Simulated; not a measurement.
Input (PBE0/def2-SVP):

Input:
```yaml
crystal:
  periodic: [false, false, false]
  atoms:
    - {symbol: Cu, position_ang: [-0.00000000, -0.00000000, -1.58419516]}
    - {symbol: I, position_ang: [0.00000000, 0.00000000, 0.86682377]}
basis:
  gaussian:
    orbitals: def2-SVP
hamiltonian:
  xc: {name: PBE0}
total_charge: 1
magnetization: {spin_polarized: true, initial_magnetization: 1}
```

End of the output:

```
integrals: 0.02 GiB planned
682 factors; integrals over basis functions are off by at most 6.1e-4 eV
mean field: 0.32 GiB planned
mean field evaluation 1: about -52704.4827 eV, gradient 7.0e1 eV
mean field evaluation 2: about -51921.1155 eV, gradient 2.3e2 eV
mean field evaluation 4: about -52720.4248 eV, gradient 1.0e1 eV
mean field evaluation 8: about -52721.1090 eV, gradient 1.2e-1 eV
mean field evaluation 16: about -52721.1091 eV, gradient 9.1e-5 eV
mean field -52721.10907357 eV, -1937.4650228025 hartree, gradient 2.0e-5 eV, S^2 0.753122; 3 other end points of the search recorded, 0 dependent functions left out
reference -52721.10912537 eV, -1937.4650247060 hartree; 27, 26 occupied and 30, 31 virtual orbitals, 682 factors
Total energy: -52721.10912537 eV, -1937.4650247060 hartree
```
